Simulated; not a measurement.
Q: These are the eigenvalues of the occupied orbitals of an atom or ion with whole-number occupations (eV). Method: Dirac Kohn-Sham, PBE, spin-unpolarised, spherical densities, finite nucleus; Fermi nuclear charge, rms radius of each element as measured or else 0.836 A^(1/3) + 0.57 fm; computed with a radial shooting solver on a logarithmic mesh with Libxc functionals.

| orbital | eigenvalue |
|---|---|
| 1s1/2 | -125971.5 |
| 2s1/2 | -26965.08 |
| 2p1/2 | -26211.51 |
| 2p3/2 | -21927.79 |
| 3s1/2 | -9631.679 |
| 3p1/2 | -9295.386 |
| 3p3/2 | -8257.266 |
| 3d3/2 | -7740.525 |
| 3d5/2 | -7528.136 |
| 4s1/2 | -4789.654 |

Which element is it, and in what charge state? The configuration may be excited. Open shells, if any, fill j = l - 1/2 first.

A: Z = 94, plutonium, charge +64: Pu64+ in [Ar] 3d10 4s2. The list shows which subshells hold electrons but not how many an open one holds; the 1s level, -4629.4 hartree, gives Z - s = 96.2 by -(Z - s)^2/2, which with screening and relativity narrows Z to a few neighbours, and the depths of the outer levels then fix element, charge and occupations together.

The run behind this needed 0.08 s of wall time on one thread (processor not recorded).
